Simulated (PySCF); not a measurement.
Order these species by their calculated properties.

Species are written as SMILES; each is one conformer at its optimised geometry, gas phase, non-relativistic unless stated. Electronic properties by PySCF.

Dipoles, sizes and rotational constants follow the conformer. The torsions of the flexible species, by atom-mapped SMILES:
- `[CH3:1][O:2][C:3]([CH3:4])([CH3:5])[CH2:6][SH:7]`: C1–O2–C3–C4 -68°, O2–C3–C6–S7 -61°, H–S7–C6–C3 52°
- `[O:1]=[CH:2][CH:3]1[CH2:4][CH2:5]1`: O1–C2–C3–C4 146°
- `[CH3:1][CH2:2][O:3][C@H:4]([CH3:5])[S:6][CH3:7]`: C1–C2–O3–C4 -178°, C2–O3–C4–C5 -166°, O3–C4–S6–C7 55°
- `[CH2:1]=[C:2]=[CH:3][O:4][CH3:5]`: C2–C3–O4–C5 178°
- `[CH:1]#[C:2][O:3][CH2:4][CH3:5]`: C2–O3–C4–C5 67°
- `[OH:1][CH2:2][CH:3]1[CH:4]=[CH:5]1`: O1–C2–C3–C4 -92°, H–O1–C2–C3 53°

Question: Rank by static isotropic polarisability, lowest first (CAM-B3LYP/def2-SVPD at GFN2-xTB geometries).
A. `O=C1CCC1`
B. `O=C(F)F`
C. `O=CC1CC1`
D. `FC(F)[N+]#[C-]`
E. `SCC(C)(OC)C`
F. `CCO[C@H](C)SC`
G. `C=C=COC`

Answer: B (18.2 au), D (31.2 au), A (47.9 au), C (49.4 au), G (59.0 au), E (86.3 au), F (88.1 au).

Give the two extremes of that set as polarisability volumes in Å³.

`O=C(F)F`: 2.70 Å³; `CCO[C@H](C)SC`: 13.05 Å³.

Question: Rank by electronic spatial extent ⟨r²⟩ about the centre of nuclear charge, highest first (CAM-B3LYP/def2-SVPD at GFN2-xTB geometries).
A. `C1C(C=O)C1`
B. `O=C1CCC1`
C. `COC(C)(C)CS`
D. `CCO[C@H](C)SC`
E. `C=C=COC`
F. `FC([N+]#[C-])F`
G. `O=C(F)F`

Answer: D (1152 bohr²), C (1060 bohr²), E (561 bohr²), A (436 bohr²), B (376 bohr²), F (340 bohr²), G (195 bohr²).

Give the two extremes of that set in Å².

`O=C(F)F`: 55 Å²; `CCO[C@H](C)SC`: 323 Å².

Question: Rank by HOMO energy, highest first (CAM-B3LYP/def2-SVPD at GFN2-xTB geometries).
A. `C#COCC`
B. `OCC1C=C1`
C. `O=CC1CC1`
D. `O=C(F)F`
E. `CCO[C@H](C)SC`
F. `[C-]#[N+]C(F)F`

Answer: E (-7.69 eV), A (-8.44 eV), B (-8.68 eV), C (-8.95 eV), F (-11.18 eV), D (-12.23 eV).

Give the two extremes of that set in hartree.

`O=C(F)F`: -0.450 Eh; `CCO[C@H](C)SC`: -0.283 Eh.

Question: Rank by lowest triplet excitation (Tamm–Dancoff), lowest first (TDA CAM-B3LYP/def2-SVPD at GFN2-xTB geometries).
A. `O=C(F)F`
B. `C=C=COC`
C. `[C-]#[N+]C(F)F`
D. `O=CC1CC1`
E. `CC(OC)(C)CS`
F. `O=C1CCC1`
G. `OCC1C=C1`

Answer: F (3.76 eV), D (3.86 eV), G (4.03 eV), B (4.30 eV), E (5.29 eV), C (5.42 eV), A (6.77 eV).

Give the two extremes of that set in kJ/mol.

`O=C1CCC1`: 362 kJ/mol; `O=C(F)F`: 653 kJ/mol.

Question: Rank by HOMO–LUMO gap, highest first (CAM-B3LYP/def2-SVPD at GFN2-xTB geometries).
A. `FC([N+]#[C-])F`
B. `CCO[C@H](C)SC`
C. `C=C=COC`
D. `C#COCC`
E. `COC(C)(C)CS`
F. `O=C(F)F`
G. `O=CC1CC1`

Answer: F (12.83 eV), A (11.64 eV), D (9.71 eV), G (9.41 eV), E (9.05 eV), B (8.91 eV), C (8.76 eV).

Question: Rank by lowest singlet excitation, lowest first (TDDFT CAM-B3LYP/def2-SVPD at GFN2-xTB geometries).
A. `OCC1C=C1`
B. `CCO[C@H](C)SC`
C. `O=C1CCC1`
D. `O=CC1CC1`
E. `FC(F)[N+]#[C-]`
F. `C#COCC`
G. `O=C(F)F`

Answer: C (4.29 eV), D (4.44 eV), B (5.45 eV), A (6.09 eV), F (6.37 eV), G (7.29 eV), E (7.70 eV).

By how much do the two ends of that ranking differ?

By 3.41 eV, between `[C-]#[N+]C(F)F` and `O=C1CCC1`.

Run times: 9 timed runs behind this (TDDFT CAM-B3LYP/def2-SVPD; inputs of 4 to 19 atoms) took 11 s to 1.7 min of wall time each (median 15 s), on one thread of Intel Xeon 6975P-C (where recorded). Some hosts were shared, so the times are rough.
